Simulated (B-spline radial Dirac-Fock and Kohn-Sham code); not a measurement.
Core and valence levels of Lr¹⁸⁺

System: Lr¹⁸⁺, configuration [Xe] 4f14 5d10 5f5 6s2; nuclear rms radius 5.9465 fm (A = 266).

Input file task.json (cfg lists n, l and occupation; rrms is the nuclear radius in fm):

```json
{"items": [{
  "Z": 103,
  "q": 18,
  "cfg": [[1, 0, 2], [2, 0, 2], [2, 1, 6], [3, 0, 2], [3, 1, 6], [3, 2, 10], [4, 0, 2], [4, 1, 6], [4, 2, 10], [4, 3, 14], [5, 0, 2], [5, 1, 6], [5, 2, 10], [5, 3, 5], [6, 0, 2]],
  "A": 266,
  "rrms": 5.9465,
  "do": ["binding"]
}]}
```

Command: `python xray_run.py task.json out`

Method: multi-electron Dirac-Fock with separately optimised hole states, Breit and Lamb-shift corrections added in first order. Computed with an atomic code on a B-spline grid. Correlation energy is missing from these numbers. Energies are counted from the vacuum level.

All terms are in eV, carry their sign (relaxation lowers the binding energy) and add up to the binding energy; ⟨r⟩ is the mean radius of the orbital in the initial state.

| subshell | −ε (Koopmans) | relaxation | Breit | self-energy | vacuum polarisation | binding energy | ⟨r⟩ (bohr) |
| --- | --- | --- | --- | --- | --- | --- | --- |
| K | 154582.8 | -108.82 | -718.64 | -550.55 | 164.80 | 153369.6 | 0.011 |
| L1 | 30731.0 | -61.67 | -95.26 | -97.97 | 28.96 | 30505.1 | 0.047 |
| L2 | 29751.8 | -68.56 | -158.23 | -15.02 | 5.21 | 29515.2 | 0.037 |
| L3 | 22916.1 | -59.63 | -75.80 | -9.09 | -0.80 | 22770.8 | 0.049 |
| M1 | 8417.0 | -32.35 | -19.94 | -22.97 | 6.91 | 8348.6 | 0.123 |
| M2 | 7965.5 | -34.32 | -33.28 | -4.15 | 1.38 | 7895.1 | 0.115 |
| M3 | 6330.8 | -29.50 | -14.98 | -2.54 | -0.26 | 6283.6 | 0.136 |
| M4 | 5638.6 | -33.64 | -14.09 | 1.30 | -0.29 | 5591.8 | 0.117 |
| M5 | 5334.3 | -32.16 | -9.42 | 0.57 | -0.27 | 5293.0 | 0.123 |
| N1 | 2615.3 | -12.74 | -5.04 | -6.38 | 1.93 | 2593.1 | 0.265 |
| N2 | 2402.6 | -13.07 | -8.46 | -1.03 | 0.37 | 2380.4 | 0.262 |
| N3 | 1946.8 | -10.72 | -3.29 | -0.60 | -0.10 | 1932.0 | 0.300 |
| N4 | 1615.1 | -11.24 | -2.72 | 0.42 | -0.10 | 1601.5 | 0.293 |
| N5 | 1535.2 | -10.60 | -1.54 | 0.23 | -0.09 | 1523.2 | 0.304 |
| N6 | 1098.4 | -11.91 | -0.45 | 0.41 | -0.08 | 1086.3 | 0.286 |
| N7 | 1076.0 | -11.56 | 0.08 | 0.32 | -0.08 | 1064.8 | 0.291 |
| O1 | 918.4 | -3.29 | -1.37 | -1.77 | 0.54 | 912.5 | 0.533 |
| O2 | 825.1 | -3.19 | -2.21 | -0.24 | 0.09 | 819.5 | 0.546 |
| O3 | 700.1 | -2.34 | -0.79 | -0.13 | -0.04 | 696.8 | 0.618 |
| O4 | 558.8 | -2.09 | -0.55 | 0.13 | -0.03 | 556.3 | 0.655 |
| O5 | 539.2 | -1.88 | -0.27 | 0.08 | -0.03 | 537.1 | 0.677 |
| O6,7 | 376.6 | -1.31 | 0.07 | 0.09 | -0.02 | 375.4 | 0.774 |
| P1 | 402.0 | -0.50 | -0.44 | -0.57 | 0.17 | 400.7 | 1.004 |

For the deepest level, K (1s), the Breit terms make up -0.469 % of the binding energy, QED -0.252 % and orbital relaxation -0.071 %.

Spin-orbit splittings: 2p 6744.4 eV, 3p 1611.6 eV, 3d 298.8 eV, 4p 448.3 eV, 4d 78.28 eV, 4f 21.52 eV, 5p 122.7 eV, 5d 19.19 eV.

Going to the tabulated ground configuration of the next ion removes an electron from O6,7 (5f), computed at 375.4 eV. NIST lists 403 ± 20 eV as the ionisation energy of this species (theoretical), +27.58 eV from the computed value. Where a p, d or f shell is open in either ion the computed value averages over both j values and all terms, while the table refers to the lowest levels; that difference holds spin-orbit splitting (largest in heavy or highly charged ions), term energies where several electrons share open shells, and correlation, and it can reach 10 % or more.
